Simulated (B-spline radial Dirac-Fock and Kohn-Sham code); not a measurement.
Electron momentum distribution of Ra²⁸⁺: Compton profiles

System: radium as Ra²⁸⁺ in the configuration 1s2 2s2 2p6 3s2 3p6 3d10 4s2 4p6 4d10 4f14.

Level of theory: the impulse approximation on Dirac-Fock densities; a B-spline atomic structure program. pz is in atomic units of momentum; subshell profiles are per electron, for a selection of subshells; open shells are spread over both j values by their weights.

| pz | J total | J 2s1/2 | J 4s1/2 | J 4d3/2 | J 4f7/2 |
| --- | --- | --- | --- | --- | --- |
| 3 | 2.615 | 0.0276 | 0.0600 | 0.0607 | 0.0495 |
| 4 | 2.428 | 0.0269 | 0.0361 | 0.0576 | 0.0488 |
| 5 | 2.188 | 0.0261 | 0.0213 | 0.0514 | 0.0468 |
| 7 | 1.642 | 0.0241 | 0.0131 | 0.0326 | 0.0381 |
| 10 | 0.9991 | 0.0204 | 0.0113 | 0.0101 | 0.0211 |
| 15 | 0.4970 | 0.0137 | 0.00281 | 0.00248 | 0.00561 |
| 20 | 0.2819 | 0.00805 | 0.00127 | 0.00228 | 0.00137 |
| 30 | 0.1121 | 0.00219 | 0.000728 | 0.000836 | 9.70e-05 |
| 40 | 0.05346 | 0.000815 | 0.000159 | 0.000214 | 9.74e-06 |
| 60 | 0.01748 | 0.000670 | 3.93e-05 | 1.70e-05 | < 1e-6 |
| 100 | 0.004011 | 0.000301 | 2.07e-05 | < 1e-6 | < 1e-6 |

**Question.** What is the peak value J(0), and which subshell contributes most to it?

**Answer.** J(0) = 2.837. The 4f7/2 subshell gives the largest part, 14 %.

Mean momentum ⟨p⟩ by subshell (a.u.): 1s1/2 102, 2s1/2 36.5, 2p1/2 47.5, 2p3/2 39.2, 3s1/2 18.2, 3p1/2 21.7, 3p3/2 19.2, 3d3/2 23.1, 3d5/2 22.3, 4s1/2 9.73, 4p1/2 11.0, 4p3/2 10.0, 4d3/2 11.2, 4d5/2 10.9, 4f5/2 12.0, 4f7/2 11.8.

Values without a named source are computed, but for edge energies of neutral atoms, which are taken from tables.
